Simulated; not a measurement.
H3AlB, SMILES `[BH-][AlH2]` (charge -1, multiplicity 3).

Z-matrix (Å, degrees):
```
Al
H 1 1.6309
H 1 1.6396 2 107.47
B 1 2.0021 2 124.21 3 179.96
H 4 1.2031 1 156.82 2 179.91
```
Charge -1, spin multiplicity 3.

Problem. Give the CASSCF energy and the corrected energy for frozen-core fic-MRCISD+Q@CASSCF(2e,2o)/aug-cc-pVTZ // PBE0-D3(BJ)/def2-TZVPD.

Solution. A triplet with two electrons in two active orbitals is a single configuration, so both occupations are 1 by construction and the CASSCF energy equals the ROHF energy.
```
Property                        Value
-----------------------  ------------
natural occupations        1.00, 1.00
CASSCF energy            -268.2770 Ha
corrected energy         -268.5017 Ha
weight of the reference         0.896
```
